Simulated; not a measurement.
A set of 12 reactions (carbene extrusion), with CCSD(T)/CBS values in kJ/mol:

```
                                                               reaction     ΔE
              `[CH3][AlH][CH2]S` → `[CH2]` (triplet) + `[CH3][AlH][SH]`  316.6
                      `C[BH][AlH2]` → `[BH2][AlH2]` + `[CH2]` (triplet)  479.6
               `C[CH2][GaH][Cl]` → `[CH2]` (triplet) + `[CH3][GaH][Cl]`  422.7
`C[O][Ta](=[O])([F])[F]` → `[CH2]` (triplet) + `[O]=[Ta]([OH])([F])[F]`  390.8
                    `[CH3][Mg][CH3]` → `[CH2]` (triplet) + `[CH3][MgH]`  470.3
                 `C[SiH2]C(Cl)Cl` → `[SiH3]C(Cl)Cl` + `[CH2]` (triplet)  484.8
                                   `CB(C)N` → `CBN` + `[CH2]` (triplet)  478.4
   `C[SiH2][AlH][O][SiH3]` → `[SiH3][O][AlH][SiH3]` + `[CH2]` (triplet)  471.3
                             `C=C/C=C/C` → `C=CC=C` + `[CH2]` (triplet)  446.3
                  `C[O][Mg][NH2]` → `[CH2]` (triplet) + `[NH2][Mg][OH]`  376.3
                      `C[O][Zn][CH3]` → `[CH2]` (triplet) + `C[O][ZnH]`  467.0
      `[CH3][AlH][CH2][GeH3]` → `[AlH2][CH2][GeH3]` + `[CH2]` (triplet)  480.8
```

Calculated with an electronic-structure code (gas phase, PBE0-D4/def2-TZVP geometries, no zero-point term in ΔE). CBS: MP2 limit from def2 TZ/QZ plus the TZ coupled-cluster correction, frozen cores. This one scheme is used for every species. DFT in def2-TZVPP. Triplets are unrestricted, without spin–orbit coupling. Elements past krypton have def2 core potentials. For Ga, Ge, Mg, Ta outer-core shells are correlated without core-valence functions, which leaves a few kJ/mol of doubt a bond. Scalar relativity is left out up to krypton. Each species was taken in one conformer, which may not be the lowest. Close contacts that the SMILES don't draw, and that count in the energies: S···Al 2.50 Å in `[CH3][AlH][CH2]S`.

**Question.** Give the mean, mean absolute and largest difference (level minus CCSD(T)/CBS, kJ/mol) for: PBE0-D4, ωB97M-V, B2PLYP, PBE, PBE0, SCS-MP2/def2-TZVPP, CCSD/def2-TZVPP, CCSD(T)/def2-TZVPP, HF/def2-QZVPP, MP2/def2-QZVPP, SCS-MP2/def2-QZVPP, HF/CBS(def2), MP2/CBS(def2), CCSD/CBS(def2). (Estimate.)

**Answer.** The calculation gave: 
```
             level    mean  mean absolute  largest
           PBE0-D4    -2.2            3.2    -12.2
           ωB97M-V     2.1            3.6     -6.0
            B2PLYP    -9.6            9.6    -13.6
               PBE     2.1            3.2      8.4
              PBE0    -7.0            7.0    -14.4
SCS-MP2/def2-TZVPP     0.7            1.8      6.3
   CCSD/def2-TZVPP   -24.0           24.0    -29.9
CCSD(T)/def2-TZVPP   -12.2           12.2    -17.8
     HF/def2-QZVPP  -151.6          151.6   -166.6
    MP2/def2-QZVPP     8.5            8.5     12.0
SCS-MP2/def2-QZVPP     9.1            9.1     12.2
      HF/CBS(def2)  -151.5          151.5   -166.6
     MP2/CBS(def2)    13.6           13.6     18.0
    CCSD/CBS(def2)   -11.7           11.7    -14.9
```

The largest T1 diagnostic in the set is 0.020, for `[O]=[Ta]([OH])([F])[F]` (customary mark 0.02).

CCSD(T)/CBS is a level of theory with its own doubt, and the functionals carry their triple-zeta basis error, so these figures describe this set and don't rank the functionals.

Wall times of runs on species here (3 to 14 atoms): PBE0-D4/def2-TZVPP single point (25 runs), 0.5 to 9 s each on 2 to 4 threads; B97M-V/def2-TZVPP single point (21 runs), 1.1 to 18 s each on 2 to 4 threads; MP2/def2-QZVPP single point (19 runs), 2.5 to 34 s each on 2 to 4 threads; PBE0-D4/def2-TZVP relaxation (25 runs), 2.3 s to 2.2 min each on 2 to 4 threads, plus one NVIDIA H100 GPU for one of the runs; CCSD(T)/def2-TZVPP single point (23 runs), 1 s to 8.6 min each on 2 to 4 threads; PBE0-D4/def2-TZVP vibrational analysis (21 runs), 1.9 s to 3.6 min each on 2 to 4 threads, plus one NVIDIA H100 GPU for one of the runs. They ran on various AMD EPYC, Arm Neoverse and Intel Xeon processors (where recorded). Some hosts and some GPUs were shared, so the times are rough. The program was a development build.
